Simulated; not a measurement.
All-electron atom: Be II in 1s1.75 2s1.25 (fractional occupations, a model configuration). All-electron calculation, scalar-relativistic Kohn-Sham, LDA (Slater exchange, Perdew-Wang correlation), spin-polarised, spherical densities, finite nucleus; open shells are filled with parallel spins first; Fermi nuclear charge, rms radius 2.519 fm. Program: a radial shooting solver on a logarithmic mesh with Libxc functionals.

Unscreened Slater integrals over Kohn-Sham orbitals (hartree). They are taken over the spin-up orbitals. Empty in this configuration: 2p.

| integral | value |
|---|---|
| F0(2s,2s) | 0.41870 |
| F0(2s,1s) | 0.58626 |
| G0(2s,1s) | 0.045075 |
| F0(2s,2p) | 0.41806 |
| G1(2s,2p) | 0.26116 |
| F0(1s,1s) | 2.2865 |
| F0(1s,2p) | 0.58482 |
| G1(1s,2p) | 0.060398 |
| F0(2p,2p) | 0.42005 |
| F2(2p,2p) | 0.19754 |

Cost: the calculation behind this took 0.06 s (wall time) on one thread (processor not recorded).
